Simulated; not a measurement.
Ag, doublet (a state made from the parent by changing its charge; the spin is typed, not shown lowest) (core potentials on Ag).

The input:
Input:
```yaml
crystal:
  periodic: [false, false, false]
  atoms:
    - {symbol: Ag, position_ang: [0.00000000, 0.00000000, 0.00000000]}
basis:
  gaussian:
    orbitals: def2-TZVP
hamiltonian:
  xc: pbe0
magnetization: {spin_polarized: true, initial_magnetization: 1}
```

Problem. What <S^2> does PBE0/def2-TZVP give?

Solution. 0.751

Problem. Give the number of basis functions at the level PBE0/def2-TZVP.

Solution. 40

Problem. What total energy does PBE0/def2-TZVP give?

Solution. -146.966501 Ha
